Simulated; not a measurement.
Neutral tennessine inside a hard spherical wall (all orbitals vanish at R), configuration held at [Rn] 5f14 6d10 7s2 7p5 and not refilled when levels cross. Method: scalar-relativistic Kohn-Sham, PBEsol, spin-polarised, spherical densities, finite nucleus; open shells are filled with parallel spins first (spin-orbit coupling, left out, can overturn this in heavy ions); Fermi nuclear charge, rms radius 6.13 fm (estimated from 0.836 A^(1/3) + 0.57 fm); computed with a radial shooting solver on a logarithmic mesh with Libxc functionals. Eigenvalues in eV for spin up, with the zero of energy where the potential of the charges vanishes at infinity; a dash marks a level that is unbound or too diffuse for the functional's potential to be trusted. A positive occupied level is held by the wall or, in an anion where self-interaction has pushed it up, behind a barrier. The pressure on the wall is -dE/dV.

\begin{tabular}{lrrrrrrrrr}
R (bohr) & E (hartree) & kinetic (hartree) & e(6p) & e(6d) & e(7s) & e(7p) & e(7d, empty) & e(6f, empty) & pressure (GPa) \\ \hline
free & -52876.9722 & 73064.690 & -103.13 & -31.237 & -24.781 & -6.441 & - & - & 0 \\
20 & -52876.9722 & 73064.690 & -103.13 & -31.237 & -24.781 & -6.441 & - & - & < 0.0001 \\
15 & -52876.9722 & 73064.690 & -103.13 & -31.237 & -24.781 & -6.441 & 0.950 & 2.415 & < 0.0001 \\
12 & -52876.9722 & 73064.691 & -103.13 & -31.235 & -24.779 & -6.440 & 1.255 & 3.415 & 0.000363 \\
8 & -52876.9687 & 73064.723 & -102.96 & -31.064 & -24.620 & -6.299 & 2.657 & 6.315 & 0.169 \\
6 & -52876.9229 & 73065.032 & -101.81 & -29.958 & -23.625 & -5.328 & 5.746 & 9.692 & 4.24 \\
5 & -52876.7832 & 73065.808 & -99.813 & -28.050 & -21.955 & -3.402 & 10.217 & 13.220 & 24.1 \\
4 & -52876.1896 & 73068.748 & -94.953 & -23.542 & -17.934 & 2.256 & 21.515 & 20.469 & 171 \\
3.5 & -52875.2679 & 73073.109 & -89.978 & -19.022 & -13.540 & 9.109 & 33.885 & 27.437 & 528 \\
1.5 & -52752.8148 & 73516.703 & 70.823 & 172.87 & 293.76 & 429.10 & 554.98 & 291.10 & 382000 \\
\end{tabular}

Run times: 10 timed runs behind this needed 0.43 to 0.52 s of wall time each (median 0.47 s), on one thread (processor not recorded).
